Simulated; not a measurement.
Values are calculated unless marked as measured or tabulated.
Species: Fe9+. Configuration: [Ne] 3s1.75 3p5 4s0.25 (fractional occupations, a model configuration).

Level of theory: Dirac Kohn-Sham, PBEsol, spin-unpolarised, spherical densities, finite nucleus; open shells fill j = l - 1/2 first; Fermi nuclear charge, rms radius 3.7377 fm (a radial shooting solver on a logarithmic mesh with Libxc functionals).

Energy parts (hartree):
total: -1240.66224
kinetic: 1258.65918
electron-nucleus: -2830.15845
Hartree: 378.37046
exchange-correlation: -47.53343

Orbitals (lengths in bohr, moments of r in powers of bohr; r(90%) holds 90 % of the orbital's charge):
| orbital | occ. | eigenvalue (hartree) | r(90%) | <r^4> | <1/r> |
|---|---|---|---|---|---|
| 1s1/2 | 2 | -265.1544 | 0.104 | 0.00005450 | 25.96 |
| 2s1/2 | 2 | -38.39750 | 0.412 | 0.01213 | 5.592 |
| 2p1/2 | 2 | -34.27859 | 0.381 | 0.008970 | 5.535 |
| 2p3/2 | 4 | -33.81896 | 0.385 | 0.009358 | 5.437 |
| 3s1/2 | 1.75 | -10.57674 | 1.08 | 0.5674 | 1.952 |
| 3p1/2 | 2 | -9.31476 | 1.10 | 0.6182 | 1.871 |
| 3p3/2 | 3 | -9.23723 | 1.11 | 0.6362 | 1.850 |
| 4s1/2 | 0.25 | -4.54961 | 2.22 | 10.49 | 0.8985 |

The highest occupied level is 4s1/2 at -123.80 eV. Summed over all electrons, <r^2> = 5.506 bohr^2, which gives a Langevin (diamagnetic) susceptibility term of -4.36 x 10^-6 cm^3/mol. The density falls to 0.001 e/bohr^3 at r = 2.29 bohr. The electron density at the nucleus is 1.509e+04 e/bohr^3.

Run time: the calculation behind this took 0.06 s (wall time) on one thread of Arm Neoverse V2. The host was shared with other jobs.
